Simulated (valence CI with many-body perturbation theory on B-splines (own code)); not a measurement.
Values are calculated unless marked as measured or tabulated.
# Cm XXV: what the settings do

Method: valence CI with perturbative core correlation (CI+MBPT): four valence electrons over a frozen Dirac-Fock core [Xe] 4f14, radial functions for each j: 6 s, 6 p, 5 d, 5 f, 1 g, with the one-electron correlation potential Σ1, the two-electron term Σ2, the three-electron term Σ3, Breit, model QED; selected CI, second order for the rest, scaled by the run's own slope (own B-spline code, finite nucleus).

No measured spectrum was set against this ion. As an estimate, terms of the open shell hold to 2 to 4 % of their energy, and close levels can change places. Only levels of the ground parity were solved; by the run's estimate the other parity begins above the list, which can be wrong where configurations are misplaced.

The reference run has the lowest level (5d3/2^4) J=0 and an ionisation energy of 658.829 eV. Its largest variational space holds 8478 state functions.

Levels are named by their leading jj configuration (3d3/2^4 stands for four electrons in 3d with j = 3/2), which in mixed levels can hold well under half, so a name can repeat and another be missing. Letters in brackets count levels of one name in rising energy.

Changed runs:
A. Davidson tolerance 2e-05 → 0.001
B. factor on the speed of light 1 → 100; QED terms on → off
C. shift of the energy in Σ1 (hartree) 0 → 4.356
D. logarithmic knot step 0.27 → 1.1 (bad on purpose)

Excitation energies of the reference run in cm⁻¹, and shifts in cm⁻¹:

```
                    Level  Reference  A       C       D
      (5d3/2^3 5d5/2) J=1      95114  0    +943   +6803
      (5d3/2^3 5d5/2) J=4     120548  0    +946   +6810
      (5d3/2^3 5d5/2) J=2     122685  0   +1005   +7166
      (5d3/2^3 5d5/2) J=3     129415  0    +985   +7051
(5d3/2^2 5d5/2^2) J=0 [a]     208445  0   +1877  +13572
(5d3/2^2 5d5/2^2) J=2 [a]     210007  0   +1832  +13200
(5d3/2^2 5d5/2^2) J=4 [a]     215158  0   +1893  +13653
(5d3/2^2 5d5/2^2) J=3 [a]     217069  0   +1886  +13558
    (5d3/2^2 5d5/2^2) J=5     227009  0   +1880  +13528
    (5d3/2^2 5d5/2^2) J=1     233353  0   +1908  +13726
    (5d3/2^2 5d5/2^2) J=6     234484  0   +1885  +13609
(5d3/2^2 5d5/2^2) J=3 [b]     240966  0   +1874  +13468
   Ionisation energy (eV)    658.829  0  +0.522  +1.842
```

No effect on these energies: A.

Run B ends with another lowest level, (5d3/2^2 5d5/2^2) J=0, and an ionisation energy of 655.389 eV.

Timing: 4 timed runs behind this took 33 to 60 s of wall time each, on one thread of Arm Neoverse V1. The hosts were shared, so the times are rough.
